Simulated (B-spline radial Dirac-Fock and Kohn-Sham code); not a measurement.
Scattering functions of Gd²⁶⁺

System: gadolinium as Gd²⁶⁺ in the configuration [Kr] 4d2.

Level of theory: configuration-average Dirac-Fock orbitals; a radial atomic solver. f₀ is the Fourier transform of the spherical electron density, S the Waller-Hartree incoherent function, and s = sin θ/λ.

| s (Å⁻¹) | f₀ | S |
| --- | --- | --- |
| 0 | 38.000 | 0.000 |
| 0.1 | 37.687 | 0.293 |
| 0.12 | 37.551 | 0.419 |
| 0.15 | 37.302 | 0.649 |
| 0.18 | 37.003 | 0.922 |
| 0.22 | 36.529 | 1.350 |
| 0.27 | 35.824 | 1.973 |
| 0.33 | 34.836 | 2.824 |
| 0.41 | 33.324 | 4.079 |
| 0.5 | 31.440 | 5.572 |
| 0.61 | 29.019 | 7.405 |
| 0.74 | 26.198 | 9.481 |
| 0.91 | 22.865 | 11.971 |
| 1.11 | 19.673 | 14.553 |
| 1.35 | 16.788 | 17.158 |
| 1.65 | 14.071 | 19.772 |
| 2.02 | 11.331 | 22.385 |
| 2.47 | 8.649 | 25.023 |
| 3.02 | 6.512 | 27.594 |
| 3.68 | 5.225 | 29.910 |
| 4.5 | 4.376 | 31.966 |
| 5.5 | 3.500 | 33.676 |
| 6.72 | 2.564 | 34.991 |

f₀ starts at the number of electrons, 38, and has fallen to half at s ≈ 1.17 Å⁻¹. The sum of ⟨r²⟩ over the electrons is 4.281 bohr².

Values without a named source are computed, but for edge energies of neutral atoms, which are taken from tables.
